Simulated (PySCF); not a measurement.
# Pb(IV) with different ligands

Computed with PySCF 2.14.0, PBE0, def2-SVP on the ligands, density fitting, scalar-relativistic core potentials, no spin-orbit coupling, vacuum. The metal has def2-SVP with ECP60. Each complex is relaxed within the symmetry of a template of the same shape. Distances are means of the shortest metal–ligand contacts, charges and spins Mulliken's; removal energies are rigid, with the ligand's formal charge and no counterpoise, so too large; for an anion taken off a cation in vacuum most of it is the attraction of opposite charges, and multiply charged cations can part far more cheaply with an electron moved from ligand to metal. Ligands: NC cyanide bound by N.

```
     complex  point group  M–first ligand (Å)  charge on M (e)  HOMO–LUMO gap (eV)  removal of one first-named ligand (eV)  strongest infrared band, degenerate modes summed (cm⁻¹)  unstable modes (below −25 cm⁻¹)
[Pb(CH3)2]2+          D3h               2.227             1.23                5.98                                   27.46                                                        –                                0
[Pb(NH2)2]2+           C2               2.086             1.37                3.85                                   28.12                                                     3332                                0
 [Pb(NC)2]2+          C2v               2.344             1.59                1.03                                   21.55                                                      216                                0
    [PbH2]2+          D∞h               1.741             1.48                8.09                                   29.59                                                     1901                                0
 [Pb(OH)2]2+           C2               2.001             1.71                4.33                                   29.18                                                     3493                                0
```

Task: A further member has point group D∞h, M–first ligand (Å) 2.454, charge on M (e) 1.27, HOMO–LUMO gap (eV) 3.18, removal of one first-named ligand (eV) 24.67, strongest infrared band, degenerate modes summed (cm⁻¹) 286, unstable modes (below −25 cm⁻¹) 0. Which complex is it?

Result: [PbBr2]2+. The answer isn't unique; the calculation gave this one.

Moved off a saddle point of the template and relaxed again: [Pb(NH2)2]2+. One start shape was tried for each, so a minimum needn't be the lowest isomer. Small gap, closed shell not tested for a spin-broken solution: [Pb(NC)2]2+.

Timing: 24 timed runs behind this (inputs of 3 to 9 atoms) needed 0.2 to 91 s of wall time each (median 13 s), on 2 threads of various AMD EPYC, Arm Neoverse and Intel Xeon processors. The hosts were shared with other jobs.
